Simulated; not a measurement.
Results of a calculation; reference values are marked as such.
Minus the highest occupied eigenvalue as an estimate of the ionisation energy, Ge to Ge19+. The LB94 potential has the -1/r tail that LDA and GGA lack but no energy functional. Level of theory: Dirac Kohn-Sham, LB94 model potential, spin-unpolarised, spherical densities, finite nucleus; open shells fill j = l - 1/2 first; Fermi nuclear charge, rms radius 4.0742 fm (a radial shooting solver on a logarithmic mesh with Libxc functionals).

species      configuration   HOMO  -e(HOMO) (eV)  <r> (bohr)  IE, NIST (eV)       kind
Ge       [Ar] 3d10 4s2 4p2  4p1/2          7.885        2.70          7.899       exp.
Ge+      [Ar] 3d10 4s2 4p1  4p1/2         16.444        2.41         15.935       exp.
Ge2+         [Ar] 3d10 4s2  4s1/2         36.239        1.88         34.058       exp.
Ge3+         [Ar] 3d10 4s1  4s1/2         48.823        1.78         45.716       exp.
Ge4+             [Ar] 3d10  3d5/2         90.233       0.716          90.50       exp.
Ge5+              [Ar] 3d9  3d5/2         117.21       0.684          115.9  semi-emp.
Ge6+              [Ar] 3d8  3d5/2         146.32       0.656            145     theory
Ge7+              [Ar] 3d7  3d5/2         177.44       0.631            176     theory
Ge8+              [Ar] 3d6  3d5/2         210.47       0.609            213     theory
Ge9+              [Ar] 3d5  3d5/2         245.34       0.589            252     theory
Ge10+             [Ar] 3d4  3d3/2         282.92       0.569            286     theory
Ge11+             [Ar] 3d3  3d3/2         321.43       0.552            326     theory
Ge12+             [Ar] 3d2  3d3/2         361.64       0.536            367     theory
Ge13+             [Ar] 3d1  3d3/2         403.52       0.522            407     theory
Ge14+                 [Ar]  3p3/2         524.81       0.554            528  semi-emp.
Ge15+         [Ne] 3s2 3p5  3p3/2         566.09       0.545          567.3  semi-emp.
Ge16+         [Ne] 3s2 3p4  3p3/2         608.28       0.537            609  semi-emp.
Ge17+         [Ne] 3s2 3p3  3p3/2         651.37       0.529            663  semi-emp.
Ge18+         [Ne] 3s2 3p2  3p1/2         702.48       0.515            707  semi-emp.
Ge19+         [Ne] 3s2 3p1  3p1/2         747.76       0.507            744  semi-emp.

Reference values: NIST Atomic Spectra Database (exp. = measured, semi-emp. = semi-empirical, theory = theoretical value adopted there). Spin polarisation and multiplet splitting are left out.

Beside tabulated values, note that spin-unpolarised runs miss the spin-polarisation part of the exchange energy of open shells.

Cost: 20 timed runs behind this took 0.06 to 3.7 s of wall time each (median 0.08 s), on one thread (processor not recorded).
